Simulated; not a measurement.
All-electron atom: Zr III in [Kr] 4d2. Method: non-relativistic Kohn-Sham, exchange-only LDA, spin-polarised, spherical densities, point nucleus; open shells are filled with parallel spins first (spin-orbit coupling, left out, can overturn this in heavy ions); relativity is left out, which matters for an element this heavy; computed with a radial shooting solver on a logarithmic mesh with Libxc functionals.

Unscreened Slater integrals over Kohn-Sham orbitals (eV). They are taken over the spin-up orbitals.

integral,value
"F0(4d,4d)",12.246
"F2(4d,4d)",6.0970
"F4(4d,4d)",3.9492
"F0(4d,4p)",14.268
"F2(4d,4p)",6.7340
"G1(4d,4p)",8.2217
"G3(4d,4p)",4.9692
"F0(4d,4s)",14.709
"G2(4d,4s)",5.7522
"F0(4d,3d)",16.734
"F2(4d,3d)",2.6080
"F4(4d,3d)",1.0746
"G0(4d,3d)",0.82820
"G2(4d,3d)",0.90908
"G4(4d,3d)",0.67808
"F0(4p,4p)",17.766
"F2(4p,4p)",9.3174
"F0(4p,4s)",18.654
"G1(4p,4s)",12.651
"F0(4p,3d)",23.128
"F2(4p,3d)",5.1294
"G1(4p,3d)",1.6491
"G3(4p,3d)",1.5786
"F0(4s,4s)",19.702
"F0(4s,3d)",25.222
"G2(4s,3d)",1.9949
"F0(3d,3d)",54.916
"F2(3d,3d)",26.891
"F4(3d,3d)",17.048

Derived for the open shells (J is the average intra-shell exchange parameter used in DFT+U). 4d: Racah B = F2/49 - 5 F4/441 = 0.07965 eV, C = 35 F4/441 = 0.3134 eV, C/B = 3.93, F4/F2 = 0.648, J = (F2 + F4)/14 = 0.7176 eV.

Run time: the calculation behind this took 0.12 s of wall time on one thread (processor not recorded).
